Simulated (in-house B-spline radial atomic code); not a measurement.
Ionisation energies with and without relativity, with size and susceptibility from the Dirac run. Dirac energy differences include first-order Breit, QED and recoil terms. NIST's values go from ground level to ground level; the uncertainty of those that are theory runs from under 0.1 % in few-electron ions to several per cent in heavy many-electron ones. Computed with an all-electron radial atomic-structure program (B-spline basis): non-relativistic Hartree-Fock and Dirac-Hartree-Fock, averages of the configuration (point nuclei without relativity, finite nuclei with it).

| ion | configuration | configuration after | ionisation non-relativistic (eV) | ionisation Dirac Breit and QED (eV) | tabulated value (eV) | tabulated kind | radius at density 0.001 (bohr) | diamagnetic susceptibility (10⁻⁶ cm³/mol) |
| --- | --- | --- | --- | --- | --- | --- | --- | --- |
| O+ | [He] 2s2 2p3 | [He] 2s2 2p2 | 32.24 | 32.23 | 35.12112 | measured | 2.834 | -5.9281 |
| Al+ | [Ne] 3s2 | [Ne] 3s1 | 17.52 | 17.55 | 18.82855 | measured | 3.938 | -13.641 |
| Ti+ | [Ar] 3d2 4s1 | [Ar] 3d2 | ? | ? | ? | measured | ? | ? |
| Gd+ | [Xe] 4f7 5d1 6s1 | [Xe] 4f7 5d1 | 10.44 | 11.09 | 12.076 | semi-empirical | 4.652 | -47.79 |
| Tb+ | [Xe] 4f9 6s1 | [Xe] 4f9 | 10.06 | 10.64 | 11.513 | semi-empirical | 4.509 | -44.737 |
| Ta+ | [Xe] 4f14 5d3 6s1 | [Xe] 4f14 5d3 | ? | ? | ? | semi-empirical | ? | ? |
| Pu+ | [Rn] 5f6 7s1 | [Rn] 5f6 | 9.21 | 10.65 | 11.5 | semi-empirical | 4.626 | -59.653 |

Question: Fill in the row of Ti+.

Answer: ionisation non-relativistic (eV): 12.64; ionisation Dirac Breit and QED (eV): 12.72; tabulated value (eV): 13.5755; radius at density 0.001 (bohr): 4.219; diamagnetic susceptibility (10⁻⁶ cm³/mol): -23.372.

Question: Fill in the row of Ta+.

Answer: ionisation non-relativistic (eV): 12.15; ionisation Dirac Breit and QED (eV): 13.49; tabulated value (eV): 16.2; radius at density 0.001 (bohr): 4.414; diamagnetic susceptibility (10⁻⁶ cm³/mol): -43.076.

Time and hardware: 28 timed runs behind this took 0.03 to 2.2 s of wall time each (median 0.47 s), on one thread (processor not recorded).
